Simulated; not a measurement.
Results of a calculation; reference values are marked as such.
Ionisation ladder of thallium, from Tl XXIII to Tl XLIV. Each ion is in the ground configuration listed by NIST, and IE = E(next ion) - E(this ion). Code: a radial shooting solver on a logarithmic mesh with Libxc functionals. Model: Dirac Kohn-Sham, BLYP, spin-unpolarised, spherical densities, finite nucleus; open shells fill j = l - 1/2 first; Fermi nuclear charge, rms radius 5.4759 fm.

species      configuration  E (hartree)  IE, Delta-SCF (eV)  -e(HOMO) (eV)   HOMO  <r> HOMO (bohr)  IE, NIST (eV)    kind  error (eV)
Tl XXIII    [Kr] 4d10 4f13  -20088.4032              669.01         645.21  4f7/2            0.437            640  theory       +29.0
Tl XXIV     [Kr] 4d10 4f12  -20063.8176              717.42         693.01  4f7/2            0.430            700  theory       +17.4
Tl XXV      [Kr] 4d10 4f11  -20037.4531              767.02         742.02  4f7/2            0.424            760  theory        +7.0
Tl XXVI     [Kr] 4d10 4f10  -20009.2655              817.81         792.22  4f7/2            0.417            820  theory        -2.2
Tl XXVII     [Kr] 4d10 4f9  -19979.2115              869.76         843.59  4f7/2            0.411            880  theory       -10.2
Tl XXVIII    [Kr] 4d10 4f8  -19947.2484              922.85         896.12  4f7/2            0.405            930  theory        -7.1
Tl XXIX      [Kr] 4d10 4f7  -19913.3342              977.07         949.77  4f7/2            0.400            990  theory       -12.9
Tl XXX       [Kr] 4d10 4f6  -19877.4276              1039.1         1011.0  4f5/2            0.391           1060  theory       -20.9
Tl XXXI      [Kr] 4d10 4f5  -19839.2428              1095.9         1067.3  4f5/2            0.386           1110  theory       -14.1
Tl XXXII     [Kr] 4d10 4f4  -19798.9695              1153.8         1124.7  4f5/2            0.381           1170  theory       -16.2
Tl XXXIII    [Kr] 4d10 4f3  -19756.5676              1212.8         1183.1  4f5/2            0.376           1230  theory       -17.2
Tl XXXIV     [Kr] 4d10 4f2  -19711.9975              1272.9         1242.7  4f5/2            0.372           1290  theory       -17.1
Tl XXXV      [Kr] 4d10 4f1  -19665.2198              1334.0         1303.3  4f5/2            0.367           1350  theory       -16.0
Tl XXXVI         [Kr] 4d10  -19616.1960              1626.1         1597.1  4d5/2            0.390           1625  theory        +1.1
Tl XXXVII         [Kr] 4d9  -19556.4378              1684.4         1655.2  4d5/2            0.387           1681  theory        +3.4
Tl XXXVIII        [Kr] 4d8  -19494.5370              1743.3         1713.8  4d5/2            0.385           1740  theory        +3.3
Tl XXXIX          [Kr] 4d7  -19430.4719              1802.8         1772.9  4d5/2            0.382           1802  theory        +0.8
Tl XL             [Kr] 4d6  -19364.2209              1862.8         1832.7  4d5/2            0.379           1862  theory        +0.8
Tl XLI            [Kr] 4d5  -19295.7627              1923.5         1893.1  4d5/2            0.377           1920  theory        +3.5
Tl XLII           [Kr] 4d4  -19225.0764              2016.0         1984.8  4d3/2            0.367           2014  theory        +2.0
Tl XLIII          [Kr] 4d3  -19150.9893              2078.8         2047.3  4d3/2            0.365           2075  theory        +3.8
Tl XLIV           [Kr] 4d2  -19074.5948              2142.1         2110.4  4d3/2            0.362           2140  theory        +2.1

Reference values: NIST Atomic Spectra Database (exp. = measured, semi-emp. = semi-empirical, theory = theoretical value adopted there). The ionisation energy per charge of the ion left behind rises most, in proportion, at Tl XXXVI ([Kr] 4d10), from 38.115 to 45.170 eV. Spin polarisation and multiplet splitting are left out, so open shells lie too high by an amount that depends on their filling.

Beside tabulated values, note that spin-unpolarised runs miss the spin-polarisation part of the exchange energy of open shells.

Time and hardware: 23 timed runs behind this took 0.11 to 0.14 s of wall time each (median 0.12 s), on one thread (processor not recorded).
